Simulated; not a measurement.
Reactions of CH$_{8}$O$_{2}$Si$_{2}$, SMILES `OC(O)[SiH2][SiH3]`.

Gas-phase electronic energies from the program, PBE0-D4/def2-TZVP geometries. CBS: MP2 limit from def2 TZ/QZ plus the TZ coupled-cluster correction, frozen cores. This one scheme is used for every species. Functionals use def2-TZVPP. Elements past krypton have def2 core potentials. For Ga, I outer-core shells are correlated without core-valence functions, which leaves a few kJ/mol of doubt a bond. Scalar relativity is left out up to krypton. Each species was taken in one conformer, which may not be the lowest.

```tsv
reaction	B2PLYP (eV)	CCSD(T)/CBS(def2) (eV)
`OC(O)[SiH2][SiH3]` + H₂ → `OC[SiH2][SiH3]` + H₂O	-0.75	-0.77
`OC(O)[SiH2][SiH3]` → `OC[SiH2][SiH2]O`	-1.34	-1.34
`OC(O)[SiH2][SiH3]` + `O=CO` → `O=CO[SiH2][SiH3]` + `OCO`	-1.12	-1.11
`OC(O)[SiH2][SiH3]` + `BN[SiH2]Cl` → `BN([SiH2][SiH3])[SiH2]Cl` + `OCO`	-0.66	-0.72
`OC(O)[SiH2][SiH3]` + H₂ → `OC(O)[SiH3]` + SiH₄	-0.28	-0.19
`OC(O)[SiH2][SiH3]` + HI → `[SiH3][SiH2]I` + `OCO`	-1.22	-1.25
`OC(O)[SiH2][SiH3]` + H₂O → `OC(O)O` + `[SiH3][SiH3]`	-0.10	0.01
`OC(O)[SiH2][SiH3]` + `[NH2][GaH2]` → `[NH2][GaH][SiH2][SiH3]` + `OCO`	-0.61	-0.63
`OC(O)[SiH2][SiH3]` + H–F → `OC(F)[SiH2][SiH3]` + H₂O	-0.04	0.01
`OC(O)[SiH2][SiH3]` + `BNCC` → `BN([SiH3])CC` + `OC(O)[SiH3]`	-0.32	-0.34
```

Largest T1 diagnostic: 0.016, for `O=CO`.

Wall times of runs on species here (2 to 15 atoms): PBE0-D4/def2-TZVPP single point (22 runs), 0.05 to 7 s each on 2 to 4 threads, plus one NVIDIA H100 GPU for one of the runs; PBE0-D4/def2-TZVP vibrational analysis (16 runs), 0.15 s to 7.2 min each on 2 to 4 threads. They ran on various AMD EPYC and Arm Neoverse processors (where recorded). Some hosts and some GPUs were shared with other jobs. The program was a development build.
